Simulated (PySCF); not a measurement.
Spinor energies of Ra⁶²⁺ (radium, charge +62)

Start: [Ar] 3d8; 3d3/2 filled at m_j = -3/2, -1/2, +1/2, +3/2; 3d5/2 filled at m_j = -1/2, +1/2, +3/2, +5/2. Calculated with PySCF 2.14 in an uncontracted even-tempered set (15 s from 20 bohr⁻², ratio 2.8; 13 p from 26 bohr⁻², ratio 2.8; 8 d from 26 bohr⁻², ratio 2.8; 3 f from 91 bohr⁻², ratio 3): generalised Hartree-Fock with the X2C-1e Hamiltonian and a Gaussian nucleus; one run each with spin-orbit coupling (SO) switched off, then screened by Boettger's factors.

```tsv
spinor shell	electrons	ε, spin-free (eV)	ε, screened SO (eV)	weight of nominal j (screened SO)	rms radius, screened SO (bohr)
1s1/2	2	-108666.6	-108606.1	1.000	0.0163
2s1/2	2	-23393.4	-23373.2	1.000	0.0659
2p1/2	2	-20390.1	-22660.9	1.000	0.0554
3s1/2	2	-8583.5	-8577.5	1.000	0.164
3p1/2	2	-7711.4	-8276.4	1.000	0.156
3p3/2	4	-7711.4	-7496.8	1.000	0.173
3d3/2	4	-6964.1	-7057.4	0.998	0.148
3d5/2	4	-6964.1	-6896.6	0.999	0.152
```

Q: Where does 2p3/2 lie, and what is the 2p spin-orbit splitting (screened SO)?

A: At -19550.8 eV, 3110.2 eV above 2p1/2.

```csv
quantity,spin-free,screened SO
E (hartree),-21399.23577,-21462.82120
M_J,4,4
⟨J²⟩,20.000,20.000
⟨L²⟩,12.000,13.404
⟨S²⟩,2.000,1.817
```

Each row is a mean over spinors that exchange with the open shell spreads, by up to 46.588 eV (3p3/2).

Breit and QED terms are absent; they matter most for the inner s and p1/2 levels.

Densities and radii are taken from the X2C orbitals without a picture-change correction, which distorts them close to the nucleus.

Without spin-orbit coupling the j labels of p, d and f shells carry no meaning; the spin-free column gives the mean over the occupied spinors of each nl shell.

Cost: of two timed runs behind this, the shorter needed 5.4 s of wall time and the longer 12 s, on one thread of Arm Neoverse V1. The hosts were shared with other jobs, which can slow a run. Work shared with other runs, such as the integrals, isn't counted.
